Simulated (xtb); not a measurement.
xtb input (GFN2-xTB):

```bash
xtb mol.xyz --gfn 2 --ohess tight --chrg 0 --uhf 0
```
mol.xyz:
```
2

Cd     0.07307479    -0.00950688    -1.27772800
Te    -0.03148322     0.06822203     1.26375507
```

Output:

```
-----------------------------------------------------------
     |                   =====================                   |
     |                           x T B                           |
     |                   =====================                   |
     |                         S. Grimme                         |
     |          Mulliken Center for Theoretical Chemistry        |
     |                    University of Bonn                     |
      -----------------------------------------------------------

   xtb is free software: you can redistribute it and/or modify it under
   the terms of the GNU Lesser General Public License as published by
   the Free Software Foundation, either version 3 of the License, or
   (at your option) any later version.

   xtb is distributed in the hope that it will be useful,
   but WITHOUT ANY WARRANTY; without even the implied warranty of
   MERCHANTABILITY or FITNESS FOR A PARTICULAR PURPOSE.  See the
   GNU Lesser General Public License for more details.

   Cite this work as:
   * C. Bannwarth, E. Caldeweyher, S. Ehlert, A. Hansen, P. Pracht,
     J. Seibert, S. Spicher, S. Grimme, WIREs Comput. Mol. Sci., 2020, 11,
     e01493. DOI: 10.1002/wcms.1493

   for GFN2-xTB:
   * C. Bannwarth, S. Ehlert and S. Grimme., J. Chem. Theory Comput., 2019,
     15, 1652-1671. DOI: 10.1021/acs.jctc.8b01176
   for GFN1-xTB:
   * S. Grimme, C. Bannwarth, P. Shushkov, J. Chem. Theory Comput., 2017,
     13, 1989-2009. DOI: 10.1021/acs.jctc.7b00118
   for GFN0-xTB:
   * P. Pracht, E. Caldeweyher, S. Ehlert, S. Grimme, ChemRxiv, 2019, preprint.
     DOI: 10.26434/chemrxiv.8326202.v1
   for GFN-FF:
   * S. Spicher and S. Grimme, Angew. Chem. Int. Ed., 2020, 59, 15665-15673.
     DOI: 10.1002/anie.202004239

   for ALPB and GBSA implicit solvation:
   * S. Ehlert, M. Stahn, S. Spicher, S. Grimme, J. Chem. Theory Comput.,
     2021, 17, 4250-4261. DOI: 10.1021/acs.jctc.1c00471

   for ddCOSMO and CPCM-X implicit solvation:
   * M. Stahn, S. Ehlert, S. Grimme, J. Phys. Chem. A,
     2023, XX, XXXX-XXXX. DOI: 10.1021/acs.jpca.3c04382

   for DFT-D4:
   * E. Caldeweyher, C. Bannwarth and S. Grimme, J. Chem. Phys., 2017,
     147, 034112. DOI: 10.1063/1.4993215
   * E. Caldeweyher, S. Ehlert, A. Hansen, H. Neugebauer, S. Spicher,
     C. Bannwarth and S. Grimme, J. Chem. Phys., 2019, 150, 154122.
     DOI: 10.1063/1.5090222
   * E. Caldeweyher, J.-M. Mewes, S. Ehlert and S. Grimme, Phys. Chem. Chem. Phys.
     2020, 22, 8499-8512. DOI: 10.1039/D0CP00502A

   for sTDA-xTB:
   * S. Grimme and C. Bannwarth, J. Chem. Phys., 2016, 145, 054103.
     DOI: 10.1063/1.4959605

   in the mass-spec context:
   * V. Asgeirsson, C. Bauer and S. Grimme, Chem. Sci., 2017, 8, 4879.
[...]
Writing topology from bond orders to xtbtopo.mol

molecular dipole:
                 x           y           z       tot (Debye)
 q only:        0.023      -0.017      -0.569
   full:        0.110      -0.082      -2.676       6.812
molecular quadrupole (traceless):
                xx          xy          yy          xz          yz          zz
 q only:       -0.005       0.001      -0.010      -0.034      -0.047       0.015
  q+dip:       -0.016       0.004      -0.043      -0.159      -0.222       0.060
   full:        0.165       0.005       0.139      -0.137      -0.238      -0.304

           -------------------------------------------------
Molecule has the following symmetry elements: (Cinf) (sigma)
It seems to be the Cinfv point group
          |                Geometry Summary                 |
           -------------------------------------------------

      molecular mass/u    :      240.0146843
   center of mass at/Å    :        0.0175385       0.0317794       0.0721983
  moments of inertia/u·Å² :        0.2794296E-15   0.3751367E+03   0.3751367E+03
rotational constants/cm⁻¹ :        0.6032873E+17   0.4493730E-01   0.4493730E-01

 * 1 selected distances

     #   Z          #   Z                                           value/Å
     0   0          0   0                                         0.0000000 (max)

 * 0 distinct bonds (by element types)

   Z      Z             #   av. dist./Å        max./Å        min./Å

           -------------------------------------------------
          |               Frequency Printout                |
           -------------------------------------------------
 vibrational frequencies (cm⁻¹)
eigval :        0.00     0.00     0.00     0.00     0.00   265.13
 reduced masses (amu)
   1:119.53   2:119.53   3:120.49   4:120.49   5:120.49   6:119.53
 IR intensities (km·mol⁻¹)
   1:  5.22   2:  5.22   3:  0.00   4:  0.00   5:  0.00   6:  0.59
 Raman intensities (Ä⁴*amu⁻¹)
   1:  0.00   2:  0.00   3:  0.00   4:  0.00   5:  0.00   6:  0.00
 output can be read by thermo (or use thermo option).
 writing <g98.out> molden fake output.
 recommended (thermochemical) frequency scaling factor: 1.0
           -------------------------------------------------
          |             Thermodynamic Functions             |
           -------------------------------------------------

cin symmetry found (for desy threshold:  0.10E+00) used in thermo

          ...................................................
          :                      SETUP                      :
          :.................................................:
          :  # frequencies                           1      :
          :  # imaginary freq.                       0      :
          :  linear?                              true      :
          :  only rotor calc.                    false      :
          :  symmetry                              cin      :
          :  rotational number                       1      :
          :  scaling factor                  1.0000000      :
          :  rotor cutoff                   50.0000000 cm⁻¹ :
          :  imag. cutoff                  -20.0000000 cm⁻¹ :
          :.................................................:

    mode    ω/cm⁻¹     T·S(HO)/kcal·mol⁻¹    T·S(FR)/kcal·mol⁻¹   T·S(vib)
   ------------------------------------------------------------------------
       1    265.13    -0.48532 ( 99.87%)    -0.56229 (  0.13%)    -0.48541
   ------------------------------------------------------------------------

   temp. (K)  partition function   enthalpy   heat capacity  entropy
                                   cal/mol     cal/K/mol   cal/K/mol   J/K/mol
 298.15  VIB   1.39                  292.172      1.736      1.628
         ROT  0.461E+04              592.502      1.987     18.752
         INT  0.639E+04              884.674      3.723     20.380
         TR   0.360E+28             1481.254      4.968     42.309
         TOT                        2365.9276     8.6915    62.6891   262.2910

       T/K    H(0)-H(T)+PV         H(T)/Eh          T*S/Eh         G(T)/Eh
   ------------------------------------------------------------------------
    298.15    0.377035E-02    0.437435E-02    0.297856E-01   -0.254112E-01
   ------------------------------------------------------------------------

         :::::::::::::::::::::::::::::::::::::::::::::::::::::
         ::                  THERMODYNAMIC                  ::
         :::::::::::::::::::::::::::::::::::::::::::::::::::::
         :: total free energy          -3.688785336127 Eh   ::
         ::.................................................::
         :: total energy               -3.663374092705 Eh   ::
         :: zero point energy           0.000604005964 Eh   ::
         :: G(RRHO) w/o ZPVE           -0.026015249386 Eh   ::
Note: The following floating-point exceptions are signalling: IEEE_DENORMAL
normal termination of xtb
         :: G(RRHO) contrib.           -0.025411243422 Eh   ::
         :::::::::::::::::::::::::::::::::::::::::::::::::::::

optimized geometry written to: xtbopt.xyz

           -------------------------------------------------
          | TOTAL ENERGY               -3.663374092705 Eh   |
          | TOTAL ENTHALPY             -3.658999741122 Eh   |
          | TOTAL FREE ENERGY          -3.688785336127 Eh   |
          | GRADIENT NORM               0.000139004028 Eh/α |
          | HOMO-LUMO GAP               2.490694879073 eV   |
           -------------------------------------------------

------------------------------------------------------------------------
------------------------------------------------------------------------
 total:
 SCF:
 ANC optimizer:
 analytical hessian:
```
